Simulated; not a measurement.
Basis-set extrapolation for `C[SiH](N)C=N` (PBE0-D4/def2-TZVP geometry, frozen core). Multiplicity 1, RHF reference.

```json
{"": "HF", "def2-TZVPP": "-478.334752", "def2-QZVPP": "-478.353010"}
{"": "MP2 correlation", "def2-TZVPP": "-0.877978", "def2-QZVPP": "-0.938497"}
{"": "CCSD(T) correlation", "def2-TZVPP": "-0.962605", "def2-QZVPP": "not run"}
```

Energies in hartree. Use E(X) = E(∞) + A·exp(−7.88·√X) for Hartree–Fock and E(X) = E(∞) + B·X^(−2.97) for correlation, with X = 3 and 4, and add CCSD(T) minus MP2 of the smaller set to the MP2 limit.

Question: What is the CCSD(T) energy at the basis-set limit?

Answer: HF limit: -478.353010 + (-0.018258) × 0.13774 = -478.35552. MP2 limit: -0.938497 + (-0.060519) × 0.74074 = -0.98333. Higher-order term: -0.962605 − (-0.877978) = -0.08463. Total: -479.42348 hartree, 3.43 eV below CCSD(T)/def2-TZVPP.

Wall times of runs on this molecule (13 atoms): PBE0-D4/def2-TZVPP single point, 2.8 s; CCSD(T)/def2-TZVPP single point, 3.3 min. They ran on 4 threads of Arm Neoverse V2. The hosts were shared with other jobs. The program was a development build.
